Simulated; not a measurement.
Reactions of `[F][Sn]([F])([I])[I]`.

Computed with an electronic-structure code on PBE0-D4/def2-TZVP structures; ΔE is electronic, products minus reactants. CCSD(T)/CBS adds triple-zeta CCSD(T) − MP2 to the extrapolated MP2 energy (def2 sets, frozen cores). This one scheme is used for every species, atoms too. Double bonds are as drawn, so ΔE can hold a change between cis and trans. DFT in def2-TZVPP. Open shells (•) are unrestricted, without spin–orbit coupling. Spin–orbit coupling would lower the free atoms: a little for F; strongly for I, Sn. def2 core potentials past Kr. For I, Sn outer-core shells are correlated without core-valence functions, so the limit isn't a true one: a few kJ/mol of doubt a bond, and 10 to 20 or more in all where bonds break to atoms. One conformer a species, not always the lowest.

```csv
reaction,PBE0-D4 (kcal/mol),CCSD(T)/CBS(def2) (kcal/mol)
`[F][Sn]([F])([I])[I]` → `[F][Sn][F]` + I₂,36.7,37.3
`[F][Sn]([F])([I])[I]` + HCl → `[F][Sn]([F])([Cl])[I]` + HI,7.1,7.6
`[F][Sn]([F])([I])[I]` → 2 F• + 2 I• + Sn•,319.4,334.9
`[F][Sn]([F])([I])[I]` + `C/C(F)=C\O` → `[CH3][Sn]([F])([F])[I]` + `O/C=C(/F)I`,29.1,28.6
`[F][Sn]([F])([I])[I]` + CH₄ → `[CH3][Sn]([F])([F])[I]` + HI,25.4,25.4
`[F][Sn]([F])([I])[I]` + H–F → `[F][Sn]([F])([F])[I]` + HI,17.3,17.3
`[F][Sn]([F])([I])[I]` + `O[SiH](F)[SiH2]F` → `[F][Sn]([F])([F])[I]` + `O[SiH](F)[SiH2]I`,20.8,22.1
`[F][Sn]([F])([I])[I]` + H₂ → `[F][SnH]([F])[I]` + HI,20.2,22.0
`[F][Sn]([F])([I])[I]` + `CO[SiH3]` → `[F][SnH]([F])[I]` + `[SiH3]OCI`,33.2,34.2
```

Largest T1 diagnostic: 0.017, for `[F][Sn][F]`.

Wall-clock times of runs on species here (2 to 10 atoms): PBE0-D4/def2-TZVPP single point (18 runs), 0.05 to 9.6 s each on 2 to 4 threads; PBE0-D4/def2-TZVP vibrational analysis (16 runs), 0.15 s to 6.1 min each on 2 to 4 threads, plus one NVIDIA H100 GPU for one of the runs. They ran on various AMD EPYC and Arm Neoverse processors (where recorded). Some hosts and some GPUs were shared with other jobs. The program was a development build.
